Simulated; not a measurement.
Computed with an electronic-structure code on PBE0-D4/def2-TZVP structures; ΔE is electronic, products minus reactants. CBS: MP2 limit from def2 TZ/QZ plus the TZ coupled-cluster correction, frozen cores. This one scheme is used for every species. Functionals use def2-TZVPP. Elements past krypton have def2 core potentials. For Br, Sn outer-core shells are correlated without core-valence functions, which leaves a few kJ/mol of doubt a bond. Scalar relativity is left out up to krypton. One conformer a species, not always the lowest.

Consider the ligand exchange at the Sn–Br bond: `[F][Sn][Br]` + CH₃SH → `C[S][Sn][F]` + HBr.

`[F][Sn][Br]`:

Cartesian coordinates in Å:
```
F 1.120 -1.179 0.012
Sn -0.072 -0.006 0.988
Br -1.048 1.185 -1.000
```

CH₃SH:

```xyz
6

C    -0.440    0.107   -0.190
S     0.839   -0.985    0.469
H    -0.763    0.838    0.551
H    -1.287   -0.533   -0.437
H    -0.108    0.610   -1.097
H     1.760   -0.038    0.704
```

`C[S][Sn][F]`:

Cartesian coordinates in Å:
```
C -0.709 -0.317 0.518
S 0.397 -1.340 -0.496
Sn 1.938 0.216 -1.506
F 1.175 1.817 -0.682
H -0.437 0.736 0.450
H -1.729 -0.459 0.165
H -0.635 -0.652 1.552
```

HBr:

Cartesian coordinates in Å:
```
Br -0.484 0.469 0.224
H 0.484 -0.469 -0.224
```

CCSD(T)/CBS gives +47.3 kJ/mol.

Another level gave +46.1 kJ/mol. Which?
A. B97M-V/def2-TZVPP
B. LDA (SPW92)/def2-TZVPP
C. RPA@PBE/def2-TZVPP
D. ωB97X-V/def2-TZVPP

A. B97M-V 46.1, ωB97X-V 51.5, LDA (SPW92) 33.8, RPA@PBE/def2-TZVPP 41.7 kJ/mol.

Largest T1 diagnostic among the species: 0.016.

Leaving LDA and LC-ωPBE aside and taking each functional with its dispersion term where it has one, the values, not all of them listed here, spread over 12.0 kJ/mol, from revPBE-D4 to BHLYP-D4. LDA lies −10.9 kJ/mol from PBE without D4. From BLYP to BHLYP (50 % exact exchange), in def2-TZVPP and without D4, ΔE moves by +7.6 kJ/mol. The D4 term adds −6.1 kJ/mol with B3LYP and −3.4 kJ/mol with PBE0; it sums over pairs of atoms, weighted by their polarisabilities, and B3LYP, whose exchange is more repulsive, gets the larger term.

B3LYP here is the variant with VWN-RPA as its local correlation; programs differ in this.

CCSD(T)/CBS has its own doubt, a few kJ/mol and more with outer-core shells, so smaller differences from it don't rank the levels.

Wall-clock times of runs on species here (2 to 7 atoms): LC-wPBE/def2-TZVPP single point (2 runs), 0.4 to 0.55 s each; PBE0-D4/def2-TZVPP single point (4 runs), 0.35 to 3.9 s each; BHLYP-D4/def2-TZVPP single point (4 runs), 0.4 to 4.2 s each; wB97X-V/def2-TZVPP single point (4 runs), 0.9 to 11 s each; CCSD(T)/def2-TZVPP single point (4 runs), 0.89 s to 2.5 min each; PBE0-D4/def2-TZVP vibrational analysis (4 runs), 3.5 s to 2.3 min each. They ran on 2 to 4 threads of AMD EPYC 7R13 or Intel Xeon 6975P-C (where recorded). Some hosts were shared, and the program was a development build.
